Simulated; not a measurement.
Reaction (formal exchange of groups at a B–F bond): `NB(O)F` + `C#N` → `N#CB(N)O` + H–F

Program: an electronic-structure code. Geometries: PBE0-D4/def2-TZVP. ΔE: electronic, gas phase. CBS: MP2 limit from def2 TZ/QZ plus the TZ coupled-cluster correction, frozen cores. This one scheme is used for every species. DFT in def2-TZVPP. B3LYP here is the variant with VWN-RPA as its local correlation; programs differ in this. One conformer a species, not always the lowest.

```csv
level,ΔE (eV)
ωB97M-V,0.78
B3LYP,0.81
```

**Question.** What does CCSD(T)/CBS give? (Best estimate.)

**Answer.** The calculation gave: +0.74 eV. The listed levels differ from it by 0.04, 0.07 eV.

Largest T1 diagnostic among the species: 0.014.

The D4 term adds −0.04 eV with B3LYP and −0.02 eV with PBE0; it sums over pairs of atoms, weighted by their polarisabilities, and B3LYP, whose exchange is more repulsive, gets the larger term. Leaving LDA and LC-ωPBE aside and taking each functional with its dispersion term where it has one, the values, not all of them listed here, spread over 0.20 eV, from revPBE-D4 to BHLYP-D4.

CCSD(T)/CBS has its own doubt, a few kJ/mol and more with outer-core shells, so smaller differences from it don't rank the levels.

Wall-clock times of runs on species here (2 to 8 atoms): revPBE-D4/def2-TZVPP single point (4 runs), 0.15 to 1.9 s each; PBE0-D4/def2-TZVP vibrational analysis (4 runs), 1.2 s to 1.7 min each. They ran on 2 threads of Arm Neoverse V1 (where recorded). Some hosts were shared, and the program was a development build.
